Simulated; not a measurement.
Species: the rutherfordium ion Rf11+. Configuration: [Hg] 5f7 6p5 6f1 (not the ground configuration). Method: Dirac Kohn-Sham, PBE, spin-unpolarised, spherical densities, point nucleus; open shells fill j = l - 1/2 first; computed with a radial shooting solver on a logarithmic mesh with Libxc functionals.

X-ray form factor f0, the Fourier transform of the density (f0(0) = 93):

sin(theta)/lambda (1/angstrom),f0 (electrons)
0.05,92.442
0.1,90.828
0.15,88.328
0.2,85.171
0.25,81.597
0.3,77.818
0.4,70.272
0.5,63.357
0.6,57.370
0.8,48.013
1,41.147
1.25,34.672
1.5,29.602
2,21.898

Run time: the calculation behind this took 0.22 s of wall time on one thread (processor not recorded).
